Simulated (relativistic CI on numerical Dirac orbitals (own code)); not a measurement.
Calculated levels, Bk III

These numbers are calculated, not measured: Dirac-Coulomb-Breit CI, KLI orbitals optimised for each configuration, model QED (radiative potential, 1s self-energy scaled to tabulated hydrogen-like ionisation energies), valence Slater integrals scaled by 0.85, P86 correlation estimate, and configurations built on the next ion tied to the tabulated ionisation energy (semi-empirical) (own radial code, finite nucleus).

Configurations in the expansion (outside the closed core [Rn]): 5f9, 5f8.6d, 5f8.7s, 5f8.7p, 5f8.8s, 5f7.7s2, 5f8.8p. Levels of other configurations are missing.

The lowest level is 5f9 6H°_15/2, with 73 % of that term; Hund's rules for 5f9 give 6H° with J = 15/2, in agreement.

```
No.  Configuration  Term     J  E (cm⁻¹)   %  Landé g        jj configuration (%)
  1            5f9   6H°  15/2       0.0  73    1.290                5f7/2^3 (58)
  2            5f9   6H°  13/2    6399.1  85    1.256        5f5/2^5 5f7/2^4 (70)
  3            5f9   6F°  11/2    6645.6  42    1.313                5f7/2^3 (51)
  4            5f9   4F°   9/2    6835.9  39    1.303                5f7/2^3 (67)
  5            5f9   6H°  11/2    9933.0  44    1.299        5f5/2^5 5f7/2^4 (59)
  6            5f9   6H°   9/2   11087.7  54    1.154        5f5/2^5 5f7/2^4 (63)
  7            5f9   6F°   7/2   11991.1  51    1.237        5f5/2^5 5f7/2^4 (73)
  8            5f9   4D°   3/2   12056.0  32    1.161                5f7/2^3 (68)
  9            5f9   6H°   7/2   12683.2  49    0.998        5f5/2^4 5f7/2^5 (41)
 10            5f9   6H°   5/2   13711.1  44    0.662        5f5/2^4 5f7/2^5 (35)
 11            5f9   2K°  15/2   13975.2  26    1.090        5f5/2^5 5f7/2^4 (48)
 12            5f9   6F°   5/2   14474.3  54    1.086        5f5/2^5 5f7/2^4 (57)
 13            5f9   6F°   1/2   15112.1  58   -0.296        5f5/2^5 5f7/2^4 (72)
 14         5f8.7s    8F  13/2   15898.9  26    1.460  5f5/2^5 5f7/2^3 6d3/2 (20)
 15         5f8.6d    8F  11/2   16878.5  30    1.478  5f5/2^5 5f7/2^3 6d3/2 (34)
 16         5f8.7s    8F  13/2   18074.7  45    1.457     5f5/2^5 5f7/2^3 7s (24)
 17            5f9   4K°  17/2   18119.0  46    1.105        5f5/2^5 5f7/2^4 (98)
 18         5f8.6d    8G  15/2   18155.5  70    1.422  5f5/2^5 5f7/2^3 6d5/2 (27)
 19            5f9   4M°  21/2   18783.5  78    1.120        5f5/2^5 5f7/2^4 (84)
 20         5f8.6d    8F   9/2   18847.4  29    1.529  5f5/2^5 5f7/2^3 6d3/2 (37)
 21            5f9   6F°   9/2   19155.0  35    1.250        5f5/2^4 5f7/2^5 (60)
 22            5f9   4L°  19/2   19362.3  51    1.107        5f5/2^5 5f7/2^4 (88)
 23            5f9   4G°  11/2   19566.4  50    1.226        5f5/2^4 5f7/2^5 (55)
 24         5f8.7s    6F  11/2   20391.5  41    1.425     5f5/2^5 5f7/2^3 7s (34)
 25            5f9   4I°  13/2   20410.9  36    1.058        5f5/2^5 5f7/2^4 (72)
 26         5f8.6d    8G   7/2   20504.9  40    1.434  5f5/2^4 5f7/2^4 6d3/2 (30)
 27            5f9   4P°   5/2   20832.4  39    1.466        5f5/2^5 5f7/2^4 (43)
 28            5f9   6F°   3/2   20926.7  43    1.367        5f5/2^4 5f7/2^5 (40)
 29         5f8.6d    8G   9/2   21249.2  43    1.434  5f5/2^5 5f7/2^3 6d3/2 (25)
 30         5f8.6d    8G   5/2   21395.1  32    1.495  5f5/2^5 5f7/2^3 6d3/2 (27)
```

Energies count from the lowest computed level; ° marks odd parity. Filled j subshells are mostly left out of the jj labels.

The mean weight of the leading LS term, summed over parents, in these 30 levels is 46 %, and that of the leading jj configuration (from the same eigenvectors) 52 %.

Configurations that consist of the next ion and one excited electron were tied to the tabulated ionisation energy; Rydberg ones are usually within 1,000 to 3,000 cm⁻¹ and the lowest ones within about 6,000 (9,000 in d shells), while levels on excited terms of the next ion carry the error of that term, and the other configurations can be misplaced by 10,000 cm⁻¹ or more. Rates follow the energies as ν³ (E1, M1) or ν⁵ (E2), so rates, branching and lifetimes can be off by large factors. The fine structure of a lone outer electron comes out too small, for d and f at times inverted, and misplaced configurations move strength between like terms.

LS names give the leading component of a level, which can be under half, so a name can repeat, a term be missing and a line seem to break the LS rules.

Run time: the calculation behind this needed 18 s (wall time) on one thread (processor not recorded).
